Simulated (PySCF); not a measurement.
H2BeOSe, singlet, at a GFN2-xTB geometry (such geometries of metal compounds can be far from the true shape); CASSCF(8,9)/STO-3G (PySCF).

A correct input:

PySCF was given this input:
```python
from pyscf import gto, scf, mcscf
import numpy

mol = gto.Mole()
mol.atom = '''
    Be    0.85899398   -0.82775583   -0.20133823
    O     1.84116112   -1.72921378   -0.47189717
    H     2.52235624   -2.35227735   -0.66147927
    Se   -0.57142719    0.56986108    0.11670369
    H    -1.25909680    0.12173427    1.27408402
'''
mol.basis = 'sto-3g'
mol.verbose = 3
mol.build()

mf = scf.RHF(mol)
mf.kernel()
mc = mcscf.CASSCF(mf, 9, 8)
mc.fix_spin_(ss=0.0)
mc.kernel()
occ = numpy.linalg.eigvalsh(mc.fcisolver.make_rdm1(mc.ci, mc.ncas, mc.nelecas))[::-1]
ss = mc.fcisolver.spin_square(mc.ci, mc.ncas, mc.nelecas)[0]
print('natural occupations', occ.round(4), ' <S^2>', round(ss, 4))
```

It converges to -2463.19017 Eh.

Edit:
```diff
 mf.kernel()
-mc = mcscf.CASSCF(mf, 9, 8)
+mc = mcscf.CASSCF(mf, 8, 9)
 mc.fix_spin_(ss=0.0)
```

### Question
What does the program do after this edit?

### Answer
The numbers of orbitals and electrons are swapped; PySCF takes orbitals first. The run stops with an error: `AssertionError`.

Edit:
```diff
 mf.kernel()
-mc = mcscf.CASSCF(mf, 9, 8)
+mc = mcscf.CASSCF(mf, 9, 9)
 mc.fix_spin_(ss=0.0)
```

### Question
Predict the outcome of the edited job.

### Answer
The active electrons leave an odd number for the core. The run stops with an error: `AssertionError`.

Edit:
```diff
 mc.fix_spin_(ss=0.0)
+mc.max_cycle_macro = 1
 mc.kernel()
```

### Question
What does the program do after this edit?

### Answer
max_cycle_macro is too small. The run doesn't converge: `natural occupations [1.9921e+00 1.9834e+00 1.9751e+00 1.9718e+00 3.0400e-02 2.9400e-02`.
